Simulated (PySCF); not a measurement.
2-furoic acid, C5H4O3.
Bonds: O1–C2 (double), C2–O3, C2–C4, C4–C5 (aromatic), C5–C6 (aromatic), C6–C7 (aromatic), C7–O8 (aromatic), C4–O8 (aromatic). Hydrogens: H9 on O3; H10 on C5; H11 on C6; H12 on C7.

A GFN2-xTB structure was refined with PBE0-D3(BJ)/def2-SVP geometry optimisation, gas phase (PySCF 2.14.0). Its GFN2-xTB values:

| coordinate | GFN2-xTB |
| --- | --- |
| O1=C2 | 1.207 Å |
| C2–O3 | 1.340 Å |
| C2–C4 | 1.460 Å |
| O3–H9 | 0.970 Å |
| C4–C5 | 1.376 Å |
| C4–O8 | 1.350 Å |
| C5–C6 | 1.407 Å |
| C5–H10 | 1.070 Å |
| C6–C7 | 1.367 Å |
| C6–H11 | 1.070 Å |
| C7–O8 | 1.331 Å |
| C7–H12 | 1.073 Å |
| O1–C2–O3 | 122.9° |
| O1–C2–C4 | 124.2° |
| C2–C4–C5 | 129.2° |
| C2–C4–O8 | 120.9° |
| O3–C2–C4 | 112.9° |
| C4–O8–C7 | 107.1° |
| C5–C4–O8 | 110.0° |
| C6–C7–O8 | 111.2° |

Problem. How do these coordinates change at the PBE0-D3(BJ)/def2-SVP level?

Solution. 
```json
{"coordinate": "C6–H11", "PBE0-D3(BJ)/def2-SVP (Å or °)": "1.088", "change": "+0.018"}
{"coordinate": "C5–H10", "PBE0-D3(BJ)/def2-SVP (Å or °)": "1.087", "change": "+0.017"}
{"coordinate": "C5–C6", "PBE0-D3(BJ)/def2-SVP (Å or °)": "1.422", "change": "+0.015"}
{"coordinate": "C7–H12", "PBE0-D3(BJ)/def2-SVP (Å or °)": "1.087", "change": "+0.014"}
{"coordinate": "C7–O8", "PBE0-D3(BJ)/def2-SVP (Å or °)": "1.339", "change": "+0.008"}
{"coordinate": "C4–C5", "PBE0-D3(BJ)/def2-SVP (Å or °)": "1.370", "change": "-0.006"}
{"coordinate": "C2–C4", "PBE0-D3(BJ)/def2-SVP (Å or °)": "1.464", "change": "+0.004"}
{"coordinate": "C2–O3", "PBE0-D3(BJ)/def2-SVP (Å or °)": "1.337", "change": "-0.003"}
{"coordinate": "C4–O8", "PBE0-D3(BJ)/def2-SVP (Å or °)": "1.352", "change": "+0.002"}
{"coordinate": "C6–C7", "PBE0-D3(BJ)/def2-SVP (Å or °)": "1.368", "change": "+0.001"}
{"coordinate": "O1=C2", "PBE0-D3(BJ)/def2-SVP (Å or °)": "1.206", "change": "-0.001"}
{"coordinate": "O3–H9", "PBE0-D3(BJ)/def2-SVP (Å or °)": "0.969", "change": "-0.001"}
{"coordinate": "O1–C2–C4", "PBE0-D3(BJ)/def2-SVP (Å or °)": "123.3", "change": "-0.9"}
{"coordinate": "O1–C2–O3", "PBE0-D3(BJ)/def2-SVP (Å or °)": "123.6", "change": "+0.7"}
{"coordinate": "C2–C4–O8", "PBE0-D3(BJ)/def2-SVP (Å or °)": "120.2", "change": "-0.7"}
{"coordinate": "C2–C4–C5", "PBE0-D3(BJ)/def2-SVP (Å or °)": "129.6", "change": "+0.4"}
{"coordinate": "C6–C7–O8", "PBE0-D3(BJ)/def2-SVP (Å or °)": "110.9", "change": "-0.3"}
{"coordinate": "C5–C4–O8", "PBE0-D3(BJ)/def2-SVP (Å or °)": "110.2", "change": "+0.2"}
{"coordinate": "C4–O8–C7", "PBE0-D3(BJ)/def2-SVP (Å or °)": "107.3", "change": "+0.2"}
{"coordinate": "O3–C2–C4", "PBE0-D3(BJ)/def2-SVP (Å or °)": "113.1", "change": "+0.2"}
```

The energy falls by 3.6 kJ/mol over 10 energy and gradient evaluations, the largest force component goes from 0.0134 to 1.0e-04 Eh/bohr, and the atoms move by 0.021 Å rms after alignment. Among the bonds, C5–H10 and C6–H11 change most and about equally (+0.017 to +0.018 Å). Bonds longer at the end by more than 0.005 Å: 5 of 12; shorter: 1. Rotational constants go from 5304, 1646, 1256 to 5291, 1643, 1254 MHz.

The run used 132 basis functions and 74 SCF cycles in all. Time: 49 s wall; peak memory 0.72 GiB. Hardware: one thread of an Intel Xeon 6975P-C, no GPU (shared host).

PBE0-D3(BJ)/def2-SVP frequencies: not computed here. The numbers are those of one conformer.

Conformer computed: `[O:1]=[C:2]([OH:3])[c:4]1[cH:5][cH:6][cH:7][o:8]1`: O1–C2–C4–C5 0°, H–O3–C2–O1 0°.
